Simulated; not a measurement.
All-electron atom: the phosphorus ion P4+ in [He] 2s2 2p5 3s2 (not the ground configuration).

Calculated with a radial shooting solver on a logarithmic mesh with Libxc functionals: scalar-relativistic Kohn-Sham, r2SCAN, spin-unpolarised, spherical densities, finite nucleus; meta-GGA in the generalised Kohn-Sham scheme; Fermi nuclear charge, rms radius 3.1889 fm.

Energy parts (eV):
total: -9062.939
kinetic: 9095.174
electron-nucleus: -20815.982
Hartree: 3220.187
exchange-correlation: -562.318

Orbitals (lengths in bohr, moments of r in powers of bohr):
orbital  occ.  eigenvalue (eV)     <r>
1s          2        -2189.440  0.1035
2s          2        -255.7791  0.5030
2p          5        -205.9088  0.4631
3s          2         -63.9047   1.526
3p          0         -52.0233   1.616

The highest occupied level is 3s at -63.905 eV. Summed over all electrons, <r^2> = 7.251 bohr^2, which gives a Langevin (diamagnetic) susceptibility term of -5.74 x 10^-6 cm^3/mol. The density falls to 0.001 e/bohr^3 at r = 2.86 bohr.

The calculation behind this took 0.04 s on one thread (processor not recorded).
